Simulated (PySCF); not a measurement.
Several molecules and their computed UV-vis stick spectra, shuffled. Theory: PySCF, TDDFT PBE0/def2-SVPD, vertical, gas phase, core orbitals frozen in the response. Geometries: GFN2-xTB; one conformer of each isolated species. Triplets are in the Tamm–Dancoff approximation.

A. `c1sc(nn1)C1CC1`
B. `C[P@H](=O)CCP`
C. `C1S(CC(=C1)CF)(=O)=O`
D. `O(C)C(C[SiH3])OC`

Lowest singlet levels (six at most, fewer where fewer were computed) with oscillator strengths:

1. 6.54 eV (f 0.038); 6.79 eV (f 0.155); 7.02 eV (f 0.000); 7.11 eV (f 0.002); 7.50 eV (f 0.006); 7.67 eV (f 0.001); T1 4.26 eV
2. 7.20 eV (f 0.006); 7.64 eV (f 0.007); 7.80 eV (f 0.007); 7.88 eV (f 0.023); 7.89 eV (f 0.009); 8.14 eV (f 0.018); T1 7.09 eV
3. 4.65 eV (f 0.000); 5.61 eV (f 0.168); 6.02 eV (f 0.002); 6.04 eV (f 0.020); 6.11 eV (f 0.000); 6.40 eV (f 0.004); T1 4.01 eV
4. 6.32 eV (f 0.085); 6.78 eV (f 0.040); 6.89 eV (f 0.011); 6.96 eV (f 0.005); 7.01 eV (f 0.018); 7.20 eV (f 0.022); T1 5.32 eV

Question: Which spectrum belongs to which structure?

Answer: 1 = C, 2 = D, 3 = A, 4 = B.
- A: S1 at 4.65 eV, HOMO→LUMO (99%); Löwdin shares by element: HOMO nitrogen 75%, carbon 16% or more; LUMO carbon 41% or more, sulfur 23%, nitrogen 13% or more (atoms not listed hold the other 23%); HOMO -7.45 and LUMO -1.14 eV.
- B: S1 at 6.32 eV, HOMO→LUMO (97%); Löwdin shares by element: HOMO phosphorus 52% or more, carbon 11% or more, oxygen 10%, hydrogen 6% or more (atoms not listed hold the other 22%); LUMO phosphorus 23% or more, hydrogen 20% or more, carbon 14% or more (atoms not listed hold the other 43%); HOMO -7.23 and LUMO 0.20 eV.
- C: S1 at 6.54 eV, HOMO-1→LUMO (97%); Löwdin shares by element: HOMO carbon 77% or more (atoms not listed hold the other 23%); LUMO carbon 71% or more (atoms not listed hold the other 29%); HOMO -8.08 and LUMO -0.71 eV.
- D: S1 at 7.20 eV, HOMO→LUMO (96%); Löwdin shares by element: HOMO oxygen 58%, carbon 17% or more (atoms not listed hold the other 25%); LUMO carbon 24% or more, silicon 22% (atoms not listed hold the other 54%); HOMO -7.74 and LUMO 0.54 eV.

Run times: 4 timed runs behind this (TDDFT PBE0/def2-SVPD; inputs of 14 to 19 atoms) took 30 s to 1.8 min of wall time each, on one thread of various Arm Neoverse processors (where recorded). Some hosts were shared with other jobs, which can slow a run.
